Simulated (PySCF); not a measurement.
Below is a simulated gas-phase Si 2p photoelectron spectrum of `N1CCN[SiH2]1`.

Every computed line was given a Gaussian of 0.4 eV full width at half maximum and an area set by the number of equivalent atoms (split 2:1 within a doublet); the highest printed point is 100. Theory: delta-SCF UKS SCAN, pcX-2 on the ionised atom, pcseg-1 elsewhere, spin-free X2C (PySCF 2.14.0).

(binding energy (eV), intensity): (106.1, 1), (106.2, 3), (106.3, 12), (106.4, 35), (106.5, 70), (106.6, 100), (106.7, 100), (106.8, 72), (106.9, 40), (107.0, 27), (107.1, 34), (107.2, 48), (107.3, 52), (107.4, 40), (107.5, 22), (107.6, 8), (107.7, 2), (107.8, 0)

**Question.** How many maxima does the curve show, and how many computed lines lie under it?

**Answer.** The curve has 2 maxima (at 106.6 and 107.3 eV). Under it lie 2 lines from 1 inequivalent silicon site, drawn as a 2p3/2, 2p1/2 pair.

**Question.** Decompose the envelope and assign each component. Numbering: `[CH2:1]1[CH2:2][NH:3][SiH2:4][NH:5]1`.

**Answer.** 
```json
{"position (eV)": "106.65", "relative area": "0.67", "line": "Si 2p3/2", "atoms": "Si4", "environment": "SiH2 silicon"}
{"position (eV)": "107.28", "relative area": "0.33", "line": "Si 2p1/2", "atoms": "Si4", "environment": "SiH2 silicon"}
```

No satellites, vibrations or lifetime broadening are included. The 2p values aren't plain energy differences: one relaxed spin-free 2p hole is combined with a matrix within the shell (ground-state 2p orbital-energy differences and spin–orbit coupling). 2p3/2, the mean of its two sublevels, lies a third of the splitting below the shell's mean and 2p1/2 two thirds above it; the statistical areas are 2:1. 2p1/2 minus 2p3/2 (ligand field included): Si 0.63 eV. One conformer (not necessarily the lowest) at the GFN2-xTB geometry, without solvent, vibrations or thermal averaging.

Hardware: one thread of an Arm Neoverse V1 (shared host). Cost: 28 s wall.
